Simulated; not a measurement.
All-electron atom: Fr in [Rn] 7p1 (not the ground configuration). All-electron calculation, Dirac Kohn-Sham, PBE, spin-unpolarised, spherical densities, finite nucleus; open shells fill j = l - 1/2 first; Fermi nuclear charge, rms radius 5.6951 fm. Program: a radial shooting solver on a logarithmic mesh with Libxc functionals.

Normalised radial functions P(r) = r R(r) (large component), r in bohr:

| r | 5p3/2 | 6p1/2 | 7p1/2 |
|---|---|---|---|
| 0.001609 | 0.0055 | 0.0104 | 0.0022 |
| 0.001903 | 0.0075 | 0.0123 | 0.0027 |
| 0.002251 | 0.0101 | 0.0147 | 0.0032 |
| 0.002685 | 0.0139 | 0.0177 | 0.0038 |
| 0.003176 | 0.0187 | 0.0212 | 0.0046 |
| 0.003757 | 0.0250 | 0.0255 | 0.0055 |
| 0.00448 | 0.0338 | 0.0310 | 0.0067 |
| 0.005299 | 0.0448 | 0.0374 | 0.0080 |
| 0.006268 | 0.0590 | 0.0450 | 0.0097 |
| 0.007475 | 0.0779 | 0.0545 | 0.0117 |
| 0.008842 | 0.1007 | 0.0650 | 0.0140 |
| 0.01046 | 0.1285 | 0.0771 | 0.0166 |
| 0.01237 | 0.1616 | 0.0904 | 0.0195 |
| 0.01475 | 0.2015 | 0.1050 | 0.0226 |
| 0.01745 | 0.2433 | 0.1186 | 0.0255 |
| 0.02065 | 0.2859 | 0.1302 | 0.0280 |
| 0.02462 | 0.3260 | 0.1377 | 0.0297 |
| 0.02912 | 0.3527 | 0.1374 | 0.0296 |
| 0.03445 | 0.3585 | 0.1262 | 0.0272 |
| 0.04108 | 0.3305 | 0.0993 | 0.0214 |
| 0.0486 | 0.2607 | 0.0571 | 0.0123 |
| 0.05749 | 0.1435 | -0.0003 | -0.0001 |
| 0.068 | -0.0171 | -0.0675 | -0.0146 |
| 0.08109 | -0.2109 | -0.1361 | -0.0293 |
| 0.09592 | -0.3821 | -0.1823 | -0.0393 |
| 0.1135 | -0.4881 | -0.1905 | -0.0410 |
| 0.1353 | -0.4726 | -0.1427 | -0.0306 |
| 0.1601 | -0.3057 | -0.0427 | -0.0091 |
| 0.1893 | -0.0068 | 0.0895 | 0.0194 |
| 0.2258 | 0.3637 | 0.2166 | 0.0467 |
| 0.2671 | 0.6428 | 0.2736 | 0.0588 |
| 0.3159 | 0.7197 | 0.2283 | 0.0487 |
| 0.3737 | 0.5241 | 0.0782 | 0.0161 |
| 0.4457 | 0.0614 | -0.1430 | -0.0317 |
| 0.5272 | -0.4918 | -0.3327 | -0.0721 |
| 0.6236 | -0.9766 | -0.4171 | -0.0888 |
| 0.7436 | -1.2555 | -0.3385 | -0.0694 |
| 0.8797 | -1.2497 | -0.1118 | -0.0178 |
| 1.041 | -1.0327 | 0.1988 | 0.0504 |
| 1.241 | -0.7058 | 0.5158 | 0.1155 |
| 1.468 | -0.4145 | 0.7292 | 0.1503 |
| 1.736 | -0.2051 | 0.8144 | 0.1460 |
| 2.054 | -0.0844 | 0.7731 | 0.1004 |
| 2.449 | -0.0266 | 0.6322 | 0.0165 |
| 2.897 | -0.0069 | 0.4571 | -0.0832 |
| 3.427 | -0.0014 | 0.2906 | -0.1854 |
| 4.087 | -0.0002 | 0.1567 | -0.2800 |
| 4.835 | 0.0000 | 0.0746 | -0.3475 |
| 5.719 | 0.0000 | 0.0304 | -0.3913 |
| 6.819 | 0.0000 | 0.0098 | -0.4026 |
| 8.067 | 0.0000 | 0.0027 | -0.3696 |
| 9.543 | 0.0000 | 0.0006 | -0.2969 |
| 11.29 | 0.0000 | 0.0001 | -0.2087 |
| 13.46 | 0.0000 | 0.0000 | -0.1248 |
| 15.92 | 0.0000 | 0.0000 | -0.0650 |
| 18.84 | 0.0000 | 0.0000 | -0.0281 |
| 22.46 | 0.0000 | 0.0000 | -0.0094 |
| 26.57 | 0.0000 | 0.0000 | -0.0026 |

5p3/2: eigenvalue -135.04 eV, 3 radial nodes at r = 0.0669, 0.190, 0.454 bohr, <r> = 0.872 bohr, 90 % of the charge inside 1.25 bohr. 6p1/2: eigenvalue -16.743 eV, 4 radial nodes at r = 0.0574, 0.169, 0.399, 0.937 bohr, <r> = 2.05 bohr, 90 % of the charge inside 2.99 bohr. 7p1/2: eigenvalue -1.320 eV, 5 radial nodes at r = 0.0574, 0.169, 0.398, 0.921, 2.52 bohr, <r> = 7.49 bohr, 90 % of the charge inside 11.0 bohr.

Time and hardware: the calculation behind this needed 0.27 s (wall time) on one thread of Arm Neoverse N1. The host was shared with other jobs.
